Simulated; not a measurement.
Calculation: PBE-D3(BJ)/def2-SVPD // PBE-D3(BJ)/def2-SVP run with an electronic-structure code. Gas-phase values, no solvent. One relaxed conformer stands for a flexible species; it need not be the lowest.

Reference species: Mg2Cp2 (neutral, multiplicity 1).

| Item | Result |
|---|---|
| HOMO | -5.09 eV |
| HOMO–LUMO gap | 3.79 eV |
| vertical ionisation energy (Delta-SCF) | 7.48 eV |
| vertical electron affinity (Delta-SCF) | -0.20 eV |

After one change: the HOMO increases by 0.72 eV; the HOMO–LUMO gap increases by 0.53 eV; the vertical ionisation energy (Delta-SCF) decreases by 0.37 eV; the vertical electron affinity (Delta-SCF) decreases by 0.71 eV. Both anions are unbound at this level, so the negative electron affinities, and the change between them, depend on the basis set.

Q: Which change was made? The new species is one of these.
A. Cd2Cp2
B. diberyllocene Be2Cp2
C. dilithium silole Li2[C4H4Si]
D. Zn2Cp2

A: B, diberyllocene Be2Cp2
